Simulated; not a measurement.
All-electron atom: Eu V in [Xe] 4f5. Method: scalar-relativistic Kohn-Sham, SCAN, spin-polarised, spherical densities, finite nucleus; open shells are filled with parallel spins first (spin-orbit coupling, left out, can overturn this in heavy ions); meta-GGA in the generalised Kohn-Sham scheme; Fermi nuclear charge, rms radius 5.1115 fm; computed with a radial shooting solver on a logarithmic mesh with Libxc functionals.

X-ray form factor f0, the Fourier transform of the density (f0(0) = 59):

| sin(theta)/lambda (1/angstrom) | f0 (electrons) |
|---|---|
| 0.05 | 58.411 |
| 0.1 | 56.738 |
| 0.15 | 54.226 |
| 0.2 | 51.202 |
| 0.25 | 47.984 |
| 0.3 | 44.819 |
| 0.4 | 39.170 |
| 0.5 | 34.578 |
| 0.6 | 30.802 |
| 0.8 | 24.855 |
| 1 | 20.628 |
| 1.25 | 17.240 |
| 1.5 | 14.986 |
| 2 | 11.331 |

Run time: the run behind this needed 0.24 s on one thread (processor not recorded).
